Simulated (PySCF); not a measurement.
Order these species by their calculated properties.

Each SMILES stands for a single optimised conformer of the isolated species, non-relativistic unless stated; the electronic structure was computed with PySCF and density fitting.

Dipoles, sizes and rotational constants follow the conformer. The torsions of the flexible species, by atom-mapped SMILES:
- `[CH3:1][C:2]([CH3:3])=[CH:4][CH2:5][NH:6][C:7]=[O:8]`: C2–C4–C5–N6 -102°, C4–C5–N6–C7 -126°, C5–N6–C7–O8 0°
- `[CH2:1]=[CH:2][CH2:3][C@@H:4]1[C:5]=[CH:6][CH2:7][O:8]1`: C1–C2–C3–C4 116°, C2–C3–C4–C5 55°
- `[CH2:1]=[CH:2][C:3]1([CH:4]=[CH2:5])[CH:6][CH2:7][O:8]1`: C1–C2–C3–C4 -119°, C2–C3–C4–C5 122°
- `[CH2:1]=[CH:2][SiH2:3][OH:4]`: C1–C2–Si3–O4 5°, H–O4–Si3–C2 53°

**Question.** Rank by isotropic g value, highest first (unrestricted B3LYP/pcH-1, mean-field spin–orbit at GFN2-xTB geometries).
A. `[C](=O)NCC=C(C)C` [radical]
B. `C=CC[C@@H]1[C]=CCO1` [radical]
C. `C=C1[C]([CH2+])OS1(=O)=O` [radical]
D. `C=CC1(C=C)[CH]CO1` [radical]
E. `C[C@]1(F)[CH]S1` [radical]

**Answer.** E (2.00622), C (2.00297), D (2.00257), B (2.00218), A (2.00171).

**Question.** Rank by smallest rotational constant, lowest first (GFN2-xTB).
A. `C([SiH2]O)=C`
B. `C=CC[C@H]1OCC=[C]1` [radical]
C. `[CH2+][C]1OS(=O)(=O)C1=C` [radical]
D. `C#C[C@@H]1CC[C@@H]1F`
E. `CC(C)=CCN[C]=O` [radical]

**Answer.** E (0.781 GHz), C (1.358 GHz), B (1.532 GHz), D (1.812 GHz), A (3.114 GHz).

**Question.** By how much do the two ends of that ranking differ?

**Answer.** By 2.333 GHz, between `C=C[SiH2]O` and `CC(C)=CCN[C]=O` [doublet state].

Time and hardware: 7 timed runs behind this (inputs of 9 to 18 atoms) took 9.3 to 99 s of wall time each (median 72 s), on one thread of various Arm Neoverse and Intel Xeon processors (where recorded). Some hosts were shared with other jobs.
